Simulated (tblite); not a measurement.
Parent: `[CH3:1][C:2]1=[CH:3][CH2:4][P:5]([PH2:6])[CH2:7]1` with C4–P5–P6–H 88° and 180°, C2–C3–C4–P5 14°, C3–C4–P5–P6 78°, C4–P5–C7–C2 19°, C1–C2–C7–P5 166°, C5H10P2.

The geometries are computed with GFN2-xTB (gas phase). One conformer each, not checked by frequencies here.

| coordinate of the parent | value |
| --- | --- |
| C1–C2 | 1.492 Å |
| C2=C3 | 1.325 Å |
| C3–C4 | 1.497 Å |
| C4–P5 | 1.869 Å |
| P5–P6 | 2.175 Å |
| P5–C7 | 1.867 Å |
| C2–C7 | 1.505 Å |
| C1–C2–C3 | 126.3° |
| C1–C2–C7 | 118.2° |
| C3–C2–C7 | 115.5° |
| C2–C3–C4 | 117.2° |
| C3–C4–P5 | 105.7° |
| C4–P5–P6 | 96.3° |
| C4–P5–C7 | 90.6° |
| P6–P5–C7 | 96.2° |
| C2–C7–P5 | 106.3° |

Task: How does the shared frame change in `[CH3:1][CH2:2][P@+:3]1([PH2:4])[CH2:5][CH:6]=[C:7]([CH3:8])[CH2:9]1` (charge +1) with C1–C2–P3–P4 -43°, C2–P3–P4–H -164° and -71°, C2–P3–C5–C6 -99°, P3–C5–C6–C7 -10°, C6–C7–C9–P3 10°, C2–P3–C9–C7 99°, [C7H15P2]+? Atoms pair as C1 = C8, C2 = C7, C3 = C6, C4 = C5, P5 = P3, P6 = P4, C7 = C9 (parent first).

Result: 
| parent | relative | value in the relative | change |
| --- | --- | --- | --- |
| C1–C2 | C8–C7 | 1.487 Å | -0.005 |
| C2=C3 | C7=C6 | 1.326 Å | +0.001 |
| C3–C4 | C6–C5 | 1.504 Å | +0.007 |
| C4–P5 | C5–P3 | 1.841 Å | -0.028 |
| P5–P6 | P3–P4 | 2.166 Å | -0.009 |
| P5–C7 | P3–C9 | 1.829 Å | -0.038 |
| C2–C7 | C7–C9 | 1.515 Å | +0.010 |
| C1–C2–C3 | C8–C7–C6 | 126.0° | -0.3 |
| C1–C2–C7 | C8–C7–C9 | 117.7° | -0.5 |
| C3–C2–C7 | C6–C7–C9 | 116.3° | +0.8 |
| C2–C3–C4 | C7–C6–C5 | 118.8° | +1.6 |
| C3–C4–P5 | C6–C5–P3 | 102.9° | -2.8 |
| C4–P5–P6 | C5–P3–P4 | 120.6° | +24.3 |
| C4–P5–C7 | C5–P3–C9 | 95.8° | +5.2 |
| P6–P5–C7 | P4–P3–C9 | 111.2° | +15.0 |
| C2–C7–P5 | C7–C9–P3 | 104.0° | -2.3 |

Of the parent's bonds, P5–C7 changes most (-0.038 Å). Bonds of the relative outside the shared frame: C1–C2 1.524, C2–P3 1.828 Å. Point group C1 → C1.

Task: How does the shared frame change in `[CH3:1][C:2]1=[CH:3][CH2:4][P@@H+:5]([PH2:6])[CH2:7]1` (charge +1) with C4–P5–P6–H -175° and -81°, C2–C3–C4–P5 -13°, C3–C4–P5–P6 -98°, C4–P5–C7–C2 -17°, C1–C2–C7–P5 -168°, [C5H11P2]+? Atoms pair as C1 = C1, C2 = C2, C3 = C3, C4 = C4, P5 = P5, P6 = P6, C7 = C7 (parent first).

Result: 
| parent | relative | value in the relative | change |
| --- | --- | --- | --- |
| C1–C2 | C1–C2 | 1.486 Å | -0.006 |
| C2=C3 | C2=C3 | 1.325 Å | 0.000 |
| C3–C4 | C3–C4 | 1.508 Å | +0.011 |
| C4–P5 | C4–P5 | 1.828 Å | -0.041 |
| P5–P6 | P5–P6 | 2.158 Å | -0.017 |
| P5–C7 | P5–C7 | 1.825 Å | -0.042 |
| C2–C7 | C2–C7 | 1.520 Å | +0.015 |
| C1–C2–C3 | C1–C2–C3 | 126.5° | +0.2 |
| C1–C2–C7 | C1–C2–C7 | 117.3° | -0.9 |
| C3–C2–C7 | C3–C2–C7 | 116.2° | +0.7 |
| C2–C3–C4 | C2–C3–C4 | 118.5° | +1.3 |
| C3–C4–P5 | C3–C4–P5 | 102.4° | -3.3 |
| C4–P5–P6 | C4–P5–P6 | 110.9° | +14.6 |
| C4–P5–C7 | C4–P5–C7 | 96.1° | +5.5 |
| P6–P5–C7 | P6–P5–C7 | 110.3° | +14.1 |
| C2–C7–P5 | C2–C7–P5 | 103.2° | -3.1 |

Of the parent's bonds, C4–P5 and P5–C7 change most and about equally (-0.042 to -0.041 Å). Point group C1 → C1.

Task: How does the shared frame change in `[CH3:1][C:2]1=[CH:3][CH2:4][P@:5]([PH2:6])(=[S:7])[CH2:8]1` with C4–P5–P6–H -177° and -84°, C2–C3–C4–P5 13°, C3–C4–P5–P6 -124°, C4–P5–C8–C2 18°, C1–C2–C8–P5 167°, C5H10P2S? Atoms pair as C1 = C1, C2 = C2, C3 = C3, C4 = C4, P5 = P5, P6 = P6, C7 = C8 (parent first).

Result: 
```json
{"parent": "C1–C2", "relative": "C1–C2", "value in the relative": "1.492 Å", "change": "0.000"}
{"parent": "C2=C3", "relative": "C2=C3", "value in the relative": "1.326 Å", "change": "+0.001"}
{"parent": "C3–C4", "relative": "C3–C4", "value in the relative": "1.496 Å", "change": "-0.001"}
{"parent": "C4–P5", "relative": "C4–P5", "value in the relative": "1.857 Å", "change": "-0.012"}
{"parent": "P5–P6", "relative": "P5–P6", "value in the relative": "2.201 Å", "change": "+0.026"}
{"parent": "P5–C7", "relative": "P5–C8", "value in the relative": "1.855 Å", "change": "-0.012"}
{"parent": "C2–C7", "relative": "C2–C8", "value in the relative": "1.504 Å", "change": "-0.001"}
{"parent": "C1–C2–C3", "relative": "C1–C2–C3", "value in the relative": "125.6°", "change": "-0.7"}
{"parent": "C1–C2–C7", "relative": "C1–C2–C8", "value in the relative": "117.9°", "change": "-0.3"}
{"parent": "C3–C2–C7", "relative": "C3–C2–C8", "value in the relative": "116.5°", "change": "+1.0"}
{"parent": "C2–C3–C4", "relative": "C2–C3–C4", "value in the relative": "118.3°", "change": "+1.1"}
{"parent": "C3–C4–P5", "relative": "C3–C4–P5", "value in the relative": "103.5°", "change": "-2.2"}
{"parent": "C4–P5–P6", "relative": "C4–P5–P6", "value in the relative": "105.0°", "change": "+8.7"}
{"parent": "C4–P5–C7", "relative": "C4–P5–C8", "value in the relative": "93.6°", "change": "+3.0"}
{"parent": "P6–P5–C7", "relative": "P6–P5–C8", "value in the relative": "105.0°", "change": "+8.8"}
{"parent": "C2–C7–P5", "relative": "C2–C8–P5", "value in the relative": "104.1°", "change": "-2.2"}
```

Of the parent's bonds, P5–P6 changes most (+0.026 Å). Bonds of the relative outside the shared frame: P5=S7 1.946 Å. Point group C1 → C1.

Task: How does the shared frame change in `[CH3:1][C:2]1=[CH:3][CH2:4][P@@:5](=[O:6])([PH2:7])[CH2:8]1` with C4–P5–P7–H -84° and -176°, C2–C3–C4–P5 -20°, C3–C4–P5–O6 151°, C4–P5–C8–C2 -27°, C1–C2–C8–P5 -160°, C5H10OP2? Atoms pair as C1 = C1, C2 = C2, C3 = C3, C4 = C4, P5 = P5, P6 = P7, C7 = C8 (parent first).

Result: 
| parent | relative | value in the relative | change |
| --- | --- | --- | --- |
| C1–C2 | C1–C2 | 1.492 Å | 0.000 |
| C2=C3 | C2=C3 | 1.329 Å | +0.004 |
| C3–C4 | C3–C4 | 1.494 Å | -0.003 |
| C4–P5 | C4–P5 | 1.847 Å | -0.022 |
| P5–P6 | P5–P7 | 2.191 Å | +0.016 |
| P5–C7 | P5–C8 | 1.847 Å | -0.020 |
| C2–C7 | C2–C8 | 1.501 Å | -0.004 |
| C1–C2–C3 | C1–C2–C3 | 125.4° | -0.9 |
| C1–C2–C7 | C1–C2–C8 | 118.8° | +0.6 |
| C3–C2–C7 | C3–C2–C8 | 115.8° | +0.3 |
| C2–C3–C4 | C2–C3–C4 | 117.5° | +0.3 |
| C3–C4–P5 | C3–C4–P5 | 102.0° | -3.7 |
| C4–P5–P6 | C4–P5–P7 | 105.6° | +9.3 |
| C4–P5–C7 | C4–P5–C8 | 92.7° | +2.1 |
| P6–P5–C7 | P7–P5–C8 | 104.7° | +8.5 |
| C2–C7–P5 | C2–C8–P5 | 102.6° | -3.7 |

Of the parent's bonds, C4–P5 changes most (-0.022 Å). Bonds of the relative outside the shared frame: P5=O6 1.472 Å. Point group C1 → C1.

Run time: one of the runs behind this, the GFN2-xTB geometry optimisation (17 atoms in its input), took 0.98 s on one thread of Arm Neoverse V2, with a peak memory of 0.18 GiB. The host was shared with other jobs.
